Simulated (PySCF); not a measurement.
Field gradients from PBE0/pcSseg-1 densities (PySCF, non-relativistic) at GFN2-xTB geometries, isolated species, one conformer each; χzz is the principal value of largest magnitude, with Q(14N) = 0.02044 b, Q(17O) = −0.0256 b, Q(35Cl) = −0.0817 b. GFN2-xTB bond lengths can be off by several hundredths of an ångström, more for odd bonds, and the gradients follow them. The basis is small and wasn't made for field gradients, so the couplings can be 20 % off.

**Question.** These 14N couplings (χzz in MHz, η) are listed in rising order: (-5.560, 0.03); (-5.013, 0.17); (-4.713, 0.04); (-4.506, 0.12). Assign them to: the nitrile nitrogen of `N#C[C@@H]1C=C[SiH2]OC1`; the cyano nitrogen of `C/C=C\[Si@@H](C#N)C=O`; the pyridine-type nitrogen of `[SiH3]/C=C/c1ncco1`; N1 (nitrile nitrogen) in `[N:1]#[C:2]/[CH:3]=[N:4]/[SiH2:5][CH:6]=[O:7]`.

**Answer.** -5.560 MHz, η 0.03: the cyano nitrogen of `C/C=C\[Si@@H](C#N)C=O`; -5.013 MHz, η 0.17: N1 (nitrile nitrogen) in `[N:1]#[C:2]/[CH:3]=[N:4]/[SiH2:5][CH:6]=[O:7]`; -4.713 MHz, η 0.04: the nitrile nitrogen of `N#C[C@@H]1C=C[SiH2]OC1`; -4.506 MHz, η 0.12: the pyridine-type nitrogen of `[SiH3]/C=C/c1ncco1`.

**Question.** These 17O couplings (χzz in MHz, η) are listed in rising order: (-10.86, 0.41); (-10.18, 0.33); (-9.176, 0.43); (-8.238, 0.04); (11.55, 0.88); (13.24, 0.68). Assign them to: O8 (alcohol oxygen) in `[N:1]#[C:2][Si@H:3]([SiH3:4])[O:5][CH2:6][CH2:7][OH:8]`; the silyl ether oxygen of `C=C[C@@H](CC#N)O[SiH2]C#N`; the carbonyl oxygen of `C/C=C\[Si@@H](C#N)C=O`; the furan-type oxygen of `[SiH3]/C=C/c1ncco1`; the silyl ether oxygen of `ClC[Si@]1(Cl)C=CO1`; the silyl ether oxygen of `N#CC1=CC[SiH2]OC1`.

**Answer.** -10.86 MHz, η 0.41: the silyl ether oxygen of `N#CC1=CC[SiH2]OC1`; -10.18 MHz, η 0.33: the silyl ether oxygen of `C=C[C@@H](CC#N)O[SiH2]C#N`; -9.176 MHz, η 0.43: the silyl ether oxygen of `ClC[Si@]1(Cl)C=CO1`; -8.238 MHz, η 0.04: the furan-type oxygen of `[SiH3]/C=C/c1ncco1`; 11.55 MHz, η 0.88: O8 (alcohol oxygen) in `[N:1]#[C:2][Si@H:3]([SiH3:4])[O:5][CH2:6][CH2:7][OH:8]`; 13.24 MHz, η 0.68: the carbonyl oxygen of `C/C=C\[Si@@H](C#N)C=O`.

**Question.** Rank these 35Cl sites by the size of the quadrupole coupling, smallest first.
A. The vinyl chlorine of `[SiH3]SC[SiH2]/C=C\Cl`
B. Cl4 (silicon-bound chlorine) in `[Cl:1][CH2:2][Si@:3]1([Cl:4])[CH:5]=[CH:6][O:7]1`
C. The alkyl chlorine of `N#CC1=CC(CCl)=C(F)CC=C1`

**Answer.** B (40.30 MHz), A (69.27 MHz), C (78.04 MHz).

All sites together:

```tsv
nucleus	site	Vzz (au)	η	χzz (MHz)
14N	the nitrile nitrogen of N#C[C@@H]1C=C[SiH2]OC1	-0.981	0.04	-4.713
14N	the cyano nitrogen of C/C=C\[Si@@H](C#N)C=O	-1.158	0.03	-5.560
14N	the pyridine-type nitrogen of [SiH3]/C=C/c1ncco1	-0.938	0.12	-4.506
14N	N1 (nitrile nitrogen) in [N:1]#[C:2]/[CH:3]=[N:4]/[SiH2:5][CH:6]=[O:7]	-1.044	0.17	-5.013
17O	O8 (alcohol oxygen) in [N:1]#[C:2][Si@H:3]([SiH3:4])[O:5][CH2:6][CH2:7][OH:8]	-1.920	0.88	11.55
17O	the silyl ether oxygen of C=C[C@@H](CC#N)O[SiH2]C#N	1.693	0.33	-10.18
17O	the carbonyl oxygen of C/C=C\[Si@@H](C#N)C=O	-2.201	0.68	13.24
17O	the furan-type oxygen of [SiH3]/C=C/c1ncco1	1.370	0.04	-8.238
17O	the silyl ether oxygen of ClC[Si@]1(Cl)C=CO1	1.526	0.43	-9.176
17O	the silyl ether oxygen of N#CC1=CC[SiH2]OC1	1.805	0.41	-10.86
35Cl	the vinyl chlorine of [SiH3]SC[SiH2]/C=C\Cl	3.609	0.12	-69.27
35Cl	Cl4 (silicon-bound chlorine) in [Cl:1][CH2:2][Si@:3]1([Cl:4])[CH:5]=[CH:6][O:7]1	2.099	0.12	-40.30
35Cl	the alkyl chlorine of N#CC1=CC(CCl)=C(F)CC=C1	4.065	0.01	-78.04
```

Time and hardware: 10 timed runs behind this (PBE0/pcSseg-1 NMR shielding; inputs of 11 to 19 atoms) took 18 s to 1.8 min of wall time each (median 54 s), on one thread of various Arm Neoverse and Intel Xeon processors (where recorded). Some hosts were shared with other jobs, which can slow a run.
